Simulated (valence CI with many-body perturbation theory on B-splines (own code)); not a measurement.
**Rg VI: calculated level list**

Calculated by valence CI with perturbative core correlation (CI+MBPT): six valence electrons over a frozen Dirac-Fock core [Rn] 5f14, radial functions for each j: 7 s, 7 p, 8 d, 6 f, 4 g, 1 h, with the one-electron correlation potential Σ1 (screened to all orders), the two-electron term Σ2, the three-electron term Σ3, Breit, model QED; selected single and double excitations, second order for the rest, scaled by the run's own slope (own B-spline code, finite nucleus).

No measured spectrum was set against this ion. As an estimate, terms of the open shell hold to 2 to 4 % of their energy, and close levels can change places; different configurations can be misplaced against each other by 1,000 to 8,000 cm⁻¹. Among the levels kept, up to 1300 cm⁻¹ of a level comes from second order outside the variational space, and about a tenth of that is noise between levels of different J, which matters for small intervals. Only levels of the ground parity were solved; by the run's estimate the other parity begins above the list, which can be wrong where configurations are misplaced. The start configuration was taken from a lighter ion of the sequence.

Levels 1 to 29 of 29, with energies above the lowest level, (6d3/2^4 6d5/2^2) J=4. "Leading %" is the weight of the configuration and term that name the level; weights of strongly mixed levels are sums over their largest components and can fall short. In the jj column 3d3/2^4 stands for four electrons in 3d with j = 3/2. Lifetimes count E1, E2, E3, M1 and M2 decay at the calculated energies, and are blank where another channel may lead or the interval is too uncertain; long ones can be off by a factor of two.

```csv
No.,Configuration,Term,J,E (eV),Leading %,Lifetime,Leading jj
1,6d6,5D,4,0.0000,46,,6d3/2^4 6d5/2^2 (86 %)
2,6d6,3P,2,0.6065,37,10900 s,6d3/2^4 6d5/2^2 (85 %)
3,6d6,3P,0,1.728,38,111 s,6d3/2^4 6d5/2^2 (65 %)
4,6d6,5D,3,2.306,52,7.71 ms,6d3/2^3 6d5/2^3 (63 %)
5,6d6,5D,1,2.826,53,4.27 ms,6d3/2^3 6d5/2^3 (85 %)
6,6d6,5D,4,3.007,34,3.43 ms,6d3/2^3 6d5/2^3 (83 %)
7,6d5 7s,7S,3,3.098,33,6.63 ms,6d3/2^4 6d5/2 7s (37 %)
8,6d6,3G,5,3.890,59,13.9 ms,6d3/2^3 6d5/2^3 (95 %)
9,6d6,3H,6,4.144,70,15.4 s,6d3/2^3 6d5/2^3 (96 %)
10,6d6,3F,2,4.181,37,16.2 ms,6d3/2^3 6d5/2^3 (52 %)
11,6d6,3G,3,4.197,23,6.39 ms,6d3/2^3 6d5/2^3 (72 %)
12,6d6,5D,2,4.456,22,4.23 ms,6d3/2^3 6d5/2^3 (57 %)
13,6d6,3D,1,5.087,41,5.79 ms,6d3/2^3 6d5/2^3 (71 %)
14,6d6,3P,0,5.213,69,39.1 ms,6d3/2^3 6d5/2^3 (64 %)
15,6d6,3F,3,5.472,28,6.46 ms,6d3/2^3 6d5/2^3 (52 %)
16,6d6,5D,2,5.496,22,2.32 ms,6d3/2^2 6d5/2^4 (36 %)
17,6d6,3G,4,5.575,35,22.4 ms,6d3/2^3 6d5/2^3 (77 %)
18,6d6,5D,0,5.911,53,1.22 ms,6d3/2^2 6d5/2^4 (81 %)
19,6d6,3D,3,6.161,17,3.52 ms,6d3/2^3 6d5/2^3 (32 %)
20,6d6,3P,2,6.220,29,2.35 ms,6d3/2^2 6d5/2^4 (47 %)
21,6d6,3H,4,6.685,32,1.80 ms,6d3/2^2 6d5/2^4 (65 %)
22,6d6,1F,3,6.733,29,2.17 ms,6d3/2^2 6d5/2^4 (56 %)
23,6d5 7s,5G,2,6.979,29,2.36 ms,6d3/2^3 6d5/2^2 7s (88 %)
24,6d5 7s,5G,4,7.126,32,3.88 ms,6d3/2^3 6d5/2^2 7s (68 %)
25,6d6,3G,3,7.141,35,2.85 ms,6d3/2^2 6d5/2^4 (73 %)
26,6d6,3H,5,7.184,57,3.29 ms,6d3/2^2 6d5/2^4 (87 %)
27,6d5 7s,5G,6,7.357,48,9.17 ms,6d3/2^3 6d5/2^2 7s (79 %)
28,6d5 7s,5P,1,7.545,23,3.47 ms,6d3/2^3 6d5/2^2 7s (58 %)
29,6d5 7s,5G,5,7.560,49,15.4 ms,6d3/2^3 6d5/2^2 7s (84 %)
```

The ionisation energy to 6d5 4P_5/2 of the next ion comes out as 68.251 eV. All 29 levels together are meant to be complete up to 7.674 eV.

Run time: the run behind this took 37 min on one thread of Intel Xeon at 2.3 GHz. The host was shared, so the time is rough.
